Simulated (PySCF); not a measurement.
## Working out the ionisation energy of Po

Po [Xe] 4f14 5d10 6s2 6p4 (3P) → Po⁺ [Xe] 4f14 5d10 6s2 6p3 (4S). All numbers are calculated (PySCF 2.14, scalar relativity through the core potential, in aug-cc-pVTZ-PP with ECP60MDF (6s5p4d2f, 55 functions)). Frozen: 5s2 5p6 5d10. Energies in hartree (1 hartree = 27.21139 eV):

```tsv
part	Po (lower)	Po⁺ (upper)
UHF	-236.726160	-236.459133
CCSD correlation	-0.088845	-0.061213
(T)	-0.002646	-0.001495
```

Task: What does Hartree-Fock give?

Result: (-236.459133) − (-236.726160) = 0.267027 hartree = 7.266 eV.

Task: What do CCSD and CCSD(T) give?

Result: The CCSD correlation energies differ by 0.027632 hartree = 0.752 eV and the triples by 0.001151 hartree = 0.031 eV, so CCSD gives 8.018 eV and CCSD(T) 8.049 eV.

Reference: 8.418 eV (measured; NIST Atomic Spectra Database, ionization energies), between the lowest levels; spin-orbit coupling is absent from the calculation.

What remains against the reference includes basis incompleteness, the frozen core and higher excitations.
